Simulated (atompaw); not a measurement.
# Cutoff test, S (Z = 16), PAW (atompaw)

```json
{
  "Element": "S (Z = 16)",
  "Generator": "atompaw 4.2.0.5",
  "Type": "PAW",
  "Functional": "PBE",
  "Relativity": "scalar-relativistic",
  "Frozen core": "[Ne]",
  "Valence charge": "6",
  "Reference configuration": "3s2 3p4",
  "Partial waves": "3s (bound): rc 1.45 bohr; 3s channel at 3.55 Ry: rc 1.45 bohr; 3p (bound): rc 1.45 bohr; 3p channel at -0.1 Ry: rc 1.30 bohr",
  "Local potential": "troulliermartins scheme with l = 2 at 0.5 Ry, radius 1.20 bohr",
  "Core correction": "smooth core density matched at 1.35 bohr",
  "Augmentation charge": "besselshape compensation charge, radius 1.05 bohr; PAW radius 1.45 bohr; waves and projectors: custom rrkj gramschmidtortho"
}
```

The pseudo-atom Hamiltonian at the reference potential is diagonalised in spherical Bessel functions j_l(qr) that vanish at 20 bohr, with q² up to the cutoff. All-electron valence levels (Ry): 3s -1.2683, 3p -0.5151.

How do the lowest levels (Ry) of each channel move with the cutoff, and are there ghosts?

```csv
cutoff (Ry),s #1,s #2,p #1,p #2,d #1,d #2,f #1,Σ f·Δε (mRy)
8,-1.2525,-0.0255,-0.4801,0.0312,0.0704,0.1562,0.1170,172.0
10,-1.2573,-0.0259,-0.4995,0.0308,0.0703,0.1556,0.1170,84.8
12,-1.2622,-0.0262,-0.5089,0.0307,0.0703,0.1551,0.1170,37.8
15,-1.2656,-0.0265,-0.5136,0.0307,0.0702,0.1548,0.1170,12.0
18,-1.2677,-0.0267,-0.5144,0.0307,0.0702,0.1543,0.1170,4.4
21,-1.2681,-0.0268,-0.5147,0.0307,0.0702,0.1540,0.1170,2.6
25,-1.2681,-0.0268,-0.5149,0.0306,0.0701,0.1538,0.1170,1.8
30,-1.2681,-0.0268,-0.5150,0.0306,0.0701,0.1535,0.1170,1.4
35,-1.2683,-0.0268,-0.5151,0.0306,0.0701,0.1533,0.1170,0.8
40,-1.2683,-0.0268,-0.5151,0.0306,0.0701,0.1531,0.1170,0.5
45,-1.2684,-0.0268,-0.5151,0.0306,0.0700,0.1530,0.1170,0.3
400,-1.2684,-0.0268,-0.5152,0.0306,0.0700,0.1527,0.1170,0.0
```

Result: no extra level below or beside the all-electron valence levels (s, p, d, f tested); 10 mRy is reached at 18 Ry and 1 mRy at 35 Ry.

The atompaw run behind this took 0.76 s on one thread (processor not recorded).
